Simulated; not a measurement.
Correlation energies from several functionals, in hartree. Species: Ge2+ [Ar] 3d10 4s2; Rg [Rn] 5f14 6d10 7s1; Ga+ [Ar] 3d10 4s2; Pd [Kr] 4d10; P4+ [Ne] 3s1. All-electron calculation, non-relativistic Kohn-Sham, PBE, spin-polarised, spherical densities, point nucleus. Program: a radial shooting solver on a logarithmic mesh with Libxc functionals. Every spin shell is full or empty, so the densities are truly spherical. Functionals are evaluated on that one density, not self-consistently.

functional	Ge2+	Rg	Ga+	Pd	P4+
PW92	-2.7678	-12.087	-2.7139	-4.3417	-0.93642
VWN5	-2.7808	-12.133	-2.7267	-4.3608	-0.94122
Wigner	-1.6037	-6.0209	-1.5957	-2.4561	-0.55047
Chachiyo	-2.7273	-11.967	-2.6731	-4.2824	-0.92096
PBE	-1.4557	-7.3495	-1.4311	-2.4143	-0.40708
LYP	-1.4786	-6.1981	-1.4571	-2.3159	-0.46530
P86	-1.6563	-8.2115	-1.6283	-2.7351	-0.46394
PW91	-1.5838	-7.8488	-1.5554	-2.6075	-0.45515
AM05	-2.5521	-11.469	-2.5003	-4.0378	-0.84554
TPSS	-1.4598	-7.3429	-1.4354	-2.4162	-0.40857
SCAN	-1.4709	-7.4014	-1.4501	-2.4189	-0.40549
r2SCAN	-1.4810	-7.4001	-1.4596	-2.4324	-0.40933
B95	-1.7616	-9.1889	-1.7215	-2.9222	-0.49680

Run times: 5 timed runs behind this needed 0.12 to 0.4 s of wall time each (median 0.2 s), on one thread (processor not recorded).
